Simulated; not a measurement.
Coulomb parameter of the 3d shell of the iron ion Fe3+ in the model configuration [Ar] 3d4 4p1, as a second difference U = [E(n + 0.5) + E(n - 0.5) - 2 E(n)] / (0.5)^2 with all orbitals relaxed. "Bare": the charge of the atom changes with n. "Screened": the 4p shell takes up the change at fixed total charge, which measures U(3d,3d) + U(4p,4p) - 2 U(3d,4p). Method: scalar-relativistic Kohn-Sham, r2SCAN, spin-unpolarised, spherical densities, finite nucleus; meta-GGA in the generalised Kohn-Sham scheme; Fermi nuclear charge, rms radius 3.7377 fm; computed with a radial shooting solver on a logarithmic mesh with Libxc functionals. Estimate both.

Answer. U(bare) = 19.882 eV, U(screened by 4p) = 5.882 eV, against the Slater integral F0(3d,3d) = 26.768 eV with frozen orbitals.

Time and hardware: 5 timed runs behind this took 0.05 s of wall time each, on one thread (processor not recorded).
